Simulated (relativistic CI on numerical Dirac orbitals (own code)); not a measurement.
**What each ingredient does to the levels of Pa XXXIII**

Base calculation: Dirac-Coulomb-Breit CI, orbitals from a KLI potential per configuration, model QED, unscaled Slater integrals.

Configurations in the expansion (outside the closed core [Ar] 3d10): 4s2 4p6 4d10 4f13, 4s2 4p6 4d10 4f12 5s, 4s2 4p6 4d9 4f14, 4s2 4p6 4d10 4f11 5s2, 4s2 4p6 4d10 4f12 5p, 4s2 4p6 4d10 4f11 5s 5p, 4s2 4p6 4d10 4f11 5p2, 4s2 4p6 4d10 4f12 5d, 4s2 4p5 4d10 4f14, 4s2 4p6 4d10 4f11 5s 5d, 4s2 4p6 4d9 4f12 5s2, 4s 4p6 4d10 4f14, 4s2 4p6 4d10 4f12 6s, 4s2 4p6 4d9 4f13 5p, 4s2 4p6 4d8 4f14 5s, 4s2 4p6 4d10 4f12 5g. Levels of other configurations are missing.

Variants: (1) only the first 3 configurations. Shifts of the energy above 4s2 4p6 4d10 4f13 2F°_7/2, in cm⁻¹, for the lowest level and the first level of each name with at least 55 % of one term (blank where a level changes its place among those of its configuration and J or its character, or is not in the variant):

```
                        Level     Base    Δ(1)
    4s2 4p6 4d10 4f13 2F°_7/2        0       0
    4s2 4p6 4d10 4f13 2F°_5/2    86031      +6
 4s2 4p6 4d10 4f12 5s 4H_13/2  1269851   +2550
 4s2 4p6 4d10 4f12 5s 2H_11/2  1282246   +2693
  4s2 4p6 4d10 4f12 5s 4F_9/2  1284971   +3687
  4s2 4p6 4d10 4f12 5s 4H_9/2  1356733   +2904
 4s2 4p6 4d10 4f12 5s 4H_11/2  1357723   +2307
  4s2 4p6 4d10 4f12 5s 4F_7/2  1368711   +3735
  4s2 4p6 4d10 4f12 5s 4F_5/2  1377390   +3943
  4s2 4p6 4d10 4f12 5s 2F_7/2  1379444   +3342
  4s2 4p6 4d10 4f12 5s 4P_1/2  1397552   +8528
  4s2 4p6 4d10 4f12 5s 4P_5/2  1414142   +5251
 4s2 4p6 4d10 4f12 5s 2I_13/2  1429246   +2801
 4s2 4p6 4d10 4f12 5s 2I_11/2  1429739   +3306
  4s2 4p6 4d10 4f12 5s 4P_3/2  1440170   +6451
  4s2 4p6 4d10 4f12 5s 4H_7/2  1447853   +3286
  4s2 4p6 4d10 4f12 5s 2P_1/2  1450048   +6164
  4s2 4p6 4d10 4f12 5s 2S_1/2  1589865  +11159
4s2 4p6 4d10 4f12 5p 4G°_11/2  1817567        
4s2 4p6 4d10 4f12 5p 2K°_13/2  1973966        
4s2 4p6 4d10 4f12 5p 2H°_11/2  1979265        
4s2 4p6 4d10 4f12 5p 4I°_15/2  2391848
```

At this charge energies of transitions that change n are usually good to better than 1 %, and those within a shell (Δn = 0) to a few per cent.

Ionisation energy from the two ground configurations alone: base 1279.63 eV. The NIST ASD value (theoretical) is 1220 eV. The gap of more than 2 % comes from missing correlation, or from a tabulated value that is itself an estimate.

LS names give the leading component of a level, which can be under half, so a name can repeat, a term be missing and a line seem to break the LS rules.

Of two timed runs behind this, the shorter took 0.26 s of wall time and the longer 3.1 s, on one thread (processor not recorded).
